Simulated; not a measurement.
`FC#C[TeH]`, 5 atoms. The species carries charge 0 and has multiplicity 1. Correlated methods include outer-core shells of Te, which these sets cover unevenly. Te takes the def2 core potential. All runs use 2 threads of an Arm Neoverse V1 on a shared host. Correlated methods freeze the cores.

(1) How many basis functions does each run have, and how long does it take? RKS PBE0-D4/def2-TZVP relaxation (7 steps); RKS r2SCAN0-D4/def2-TZVPP energy; RKS ωB97M-V/def2-SVP energy; RKS PBE0-D4/def2-TZVP frequencies; RHF-CCSD(T)/def2-SVP energy; direct RPA on PBE orbitals/def2-TZVPP energy; RKS PBE0-D4/def2-SVP energy; RKS PBE0-D4/def2-QZVPP energy; RHF-MP2/def2-QZVPP energy; RKS HSE06 (plane-wave form)-D4/def2-TZVPP energy; RHF-CCSD(T)/def2-TZVPP energy; RKS ωB97M-V/def2-QZVPP energy. (An estimate is asked.)

Answers

(1) Computed: Other jobs shared the machine, so times are rough.

```csv
level,job,functions,wall time,peak host memory (GiB)
RKS PBE0-D4/def2-SVP,energy,73,1.1 s,0.38
RKS HSE06 (plane-wave form)-D4/def2-TZVPP,energy,157,2.6 s,0.38
RHF-CCSD(T)/def2-SVP,energy,73,3.1 s,0.38
RKS r2SCAN0-D4/def2-TZVPP,energy,157,4.2 s,0.38
direct RPA on PBE orbitals/def2-TZVPP,energy,157,4.4 s,0.38
RKS ωB97M-V/def2-SVP,energy,73,5 s,0.38
RKS PBE0-D4/def2-QZVPP,energy,283,5.5 s,0.68
RHF-MP2/def2-QZVPP,energy,283,11 s,0.82
RKS ωB97M-V/def2-QZVPP,energy,283,15 s,0.83
RKS PBE0-D4/def2-TZVP,relaxation (7 steps),149,23 s,0.28
RHF-CCSD(T)/def2-TZVPP,energy,157,59 s,1.4
RKS PBE0-D4/def2-TZVP,frequencies,149,65 s,0.38
```
